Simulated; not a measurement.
Calculated with an electronic-structure code (gas phase, PBE0-D4/def2-TZVP geometries, no zero-point term in ΔE). CBS: MP2 limit from def2 TZ/QZ plus the TZ coupled-cluster correction, frozen cores. Functionals use def2-TZVPP. For Ga outer-core shells are correlated without core-valence functions, which leaves a few kJ/mol of doubt a bond. Scalar relativity is left out up to krypton. Each species was taken in one conformer, which may not be the lowest.

`O[SiH2][CH2][ZnH]` + `[OH][GaH][Cl]` → `O[SiH2][GaH][OH]` + `Cl[CH2][ZnH]`  (redistribution)

| level | ΔE (kJ/mol) |
| --- | --- |
| PBE-D4 | 192.5 |
| r2SCAN-D4 | 214.5 |
| HF/def2-QZVPP | 235.1 |
| MP2/def2-QZVPP | 227.0 |

Q: What does CCSD(T)/CBS give? (Estimate.)

A: Computed: +214.3 kJ/mol. The listed levels differ from it by -21.8, 0.2, 20.8, 12.7 kJ/mol.

Largest T1 diagnostic among the species: 0.014.

From PBE to PBE0 (25 % exact exchange), in def2-TZVPP and without D4, ΔE moves by +14.4 kJ/mol. In def2-TZVPP, CCSD(T) changes the Hartree–Fock value by −15.8 kJ/mol (the triples alone add −1.9 kJ/mol) and MP2 by −5.2 kJ/mol.

Wall times of runs on species here: PBE0-D4/def2-TZVP vibrational analysis (3 runs), 43 to 59 s each. They ran on 2 threads of AMD EPYC 7R13 or Arm Neoverse V2 (where recorded), plus one NVIDIA H100 GPU for one of the runs. Some shared hosts and GPUs; development build.
